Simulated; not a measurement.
`F[SiH]1SC1=S`. The species carries charge 0 and has multiplicity 1.

```xyz
6

F     1.4476    1.3760    0.6016
Si    0.7561    0.1413   -0.1084
S    -0.1870   -1.3134    1.0641
C    -1.0338   -0.1228    0.0077
S    -2.5718    0.1673   -0.3083
H     1.5888   -0.2484   -1.2567
```

Question: What are the harmonic wavenumbers in cm⁻¹ at PBE0-D4/def2-TZVP (finite differences of forces, unscaled)? (Best estimate.)

Answer: Computed: 136, 229, 267, 403, 416, 559, 604, 677, 823, 935, 1281, 2292.

Question: Is this a minimum?

Answer: Yes, all 12 modes are real.

Question: Give the ideal-gas thermochemistry at 298.15 K and 1 bar (rigid rotor, harmonic oscillator; point group C1, symmetry number 1).

Answer: Zero-point energy 51.6 kJ/mol; H(298) − E = 69.0 kJ/mol; entropy 327.0 J/(mol·K), of which translation 169.0, rotation 116.7, vibration 41.2; G(298) − E = -28.5 kJ/mol.

Question: And at 400, 500, 600, 800 and 1000 K?

Answer: 
```csv
T (K),H − E (kJ/mol),S (J/mol/K),G − E (kJ/mol)
400,78.3,353.9,-63.2
500,88.5,376.5,-99.8
600,99.3,396.2,-138.4
800,122.2,429.1,-221.1
1000,146.2,455.8,-309.7
```

Question: Rotational constants (cm⁻¹)?

Answer: 0.1401, 0.05771, 0.04429.

Wall times of runs on this molecule (6 atoms): PBE0-D4/def2-TZVP relaxation, 40 s; PBE0-D4/def2-TZVP vibrational analysis, 2.3 min. They ran on 2 threads of Intel Xeon Platinum 8259CL. The hosts were shared with other jobs. The program was a development build.
